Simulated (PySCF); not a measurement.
Compound: C₃H₇BFP.
Numbering: `[F:1][CH2:2][C:3]#[C:4][BH2-:5][PH3+:6]` (hydrogens: H7, H8 on C2; H9, H10 on B5; H11, H12, H13 on P6)

Method: PySCF 2.14.0, PBE0-D3(BJ)/def2-SVP geometry optimisation, gas phase.

(1) What internal coordinates does the optimisation give?

Answers

(1) 
```json
{"bond": "F1–C2", "length (Å)": "1.376"}
{"bond": "C2–C3", "length (Å)": "1.456"}
{"bond": "C3≡C4", "length (Å)": "1.219"}
{"bond": "C4–B5", "length (Å)": "1.559"}
{"bond": "B5–P6", "length (Å)": "1.948"}
{"bond": "C2–H7, C2–H8", "length (Å)": "1.105"}
{"bond": "B5–H9, B5–H10", "length (Å)": "1.222"}
{"bond": "P6–H11, P6–H12, P6–H13", "length (Å)": "1.415"}
```

Bonds in one row agree within 0.01 Å and their mean is given. A selection of angles:
```json
{"angle": "F1–C2–C3", "degrees": "112.1"}
{"angle": "F1–C2–H7", "degrees": "108.2"}
{"angle": "C3–C2–H7", "degrees": "110.2"}
{"angle": "H7–C2–H8", "degrees": "107.8"}
{"angle": "C2–C3–C4", "degrees": "178.6"}
{"angle": "C3–C4–B5", "degrees": "176.9"}
{"angle": "C4–B5–P6", "degrees": "103.1"}
{"angle": "C4–B5–H9", "degrees": "116.1"}
{"angle": "P6–B5–H9", "degrees": "103.1"}
{"angle": "H9–B5–H10", "degrees": "112.9"}
{"angle": "B5–P6–H11", "degrees": "116.8"}
{"angle": "H11–P6–H12", "degrees": "101.1"}
```

The 6 heavy atoms lie in one plane (0.005 Å rms). B5 (four-coordinate boron) is distorted tetrahedral (angles from 103.1° to 116.1°). P6 (phosphorus bonded to B and 3 H) is distorted tetrahedral (angles from 100.7° to 117.6°). The C–C distances run from 1.219 Å (C3≡C4, drawn triple) to 1.456 Å (C2–C3, drawn single), a spread of 0.237 Å.

Point group: Cs (tolerance 0.08 Å). Whether it is a minimum is left open (no frequencies).

Time and hardware: the PBE0-D3(BJ)/def2-SVP geometry optimisation behind this (13 atoms in its input) took 29 s of wall time on one thread of Arm Neoverse V2, with a peak memory of 0.53 GiB. The host was shared with other jobs, which can slow a run.
